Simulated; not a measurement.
# Reading a saddle point

A first-order saddle point of CH8FNSi, closed shell, PBE0-D4/def2-TZVP, with one imaginary mode of 539i cm⁻¹:

| atom | x (Å) | y (Å) | z (Å) |
| --- | --- | --- | --- |
| Si1 | -0.5294 | -0.4006 | 0.1636 |
| F2 | 0.1477 | -2.4193 | 0.3822 |
| H3 | -1.3203 | -1.0169 | -0.9220 |
| H4 | -0.8651 | -0.5917 | 1.5899 |
| C5 | -0.7880 | 1.4532 | -0.1044 |
| H6 | 1.1365 | -1.6561 | 0.0733 |
| N7 | 1.3073 | -0.5391 | -0.1444 |
| H8 | -1.8449 | 1.6972 | 0.0466 |
| H9 | -0.2141 | 2.0639 | 0.5999 |
| H10 | -0.5276 | 1.7706 | -1.1192 |
| H11 | 1.6049 | -0.3130 | -1.0854 |
| H12 | 1.8930 | -0.0483 | 0.5197 |

Basis: def2-TZVPP and def2-QZVPP; cores frozen in the correlated methods. Extrapolation: Hartree–Fock as exp(−7.88 √X), correlation as X^−2.97.

Q: Which contacts change along the imaginary mode, and what lies on either side? (A judgement: the text doesn't fix the answer.)

A: The calculation gives: The step is CH₅FSi ([CH3][SiH2][F]) + NH₃ → CH₇NSi ([CH3][SiH2][NH2]) + HF, with the molecules in contact on both sides. Shortening one way: Si1–N7, F2–H6; lengthening the same way: Si1–F2, H6–N7.
| pair | one side (Å) | saddle (Å) | other side (Å) |
| --- | --- | --- | --- |
| Si1–N7 | 3.39 | 1.87 | 1.76 |
| F2–H6 | 2.39 | 1.29 | 0.96 |
| Si1–F2 | 1.61 | 2.14 | 3.59 |
| H6–N7 | 1.01 | 1.15 | 1.68 |

Q: Which side is lower, and how far does the saddle lie above each? (To be estimated.)

A: Computed: The side with Si1–F2, H6–N7 short is lower by 14.82 kcal/mol; the saddle lies 34.36 kcal/mol above it and 19.54 kcal/mol above the other (CCSD(T) at an estimated basis limit (MP2 extrapolated from triple and quadruple zeta, plus CCSD(T) − MP2 in triple zeta); electronic energies).

The T1 diagnostic stays at or below 0.012.

The step is the kind of exchange with an N–H group that builds nitride films in atomic layer and chemical vapour deposition.

Labels in which every atom is bracketed show which atoms are joined, not bond orders.

For scale, one of the runs: CCSD(T)/def2-TZVPP, 247 basis functions, launched by `dft run in.yaml --threads 4 --pin off --events-out ev --progress --plain --max-ram 9574MiB`. Time: 3.7 min of wall clock on 4 CPU threads of an AMD EPYC; the host was shared. Peak host memory: 5.2 GiB.
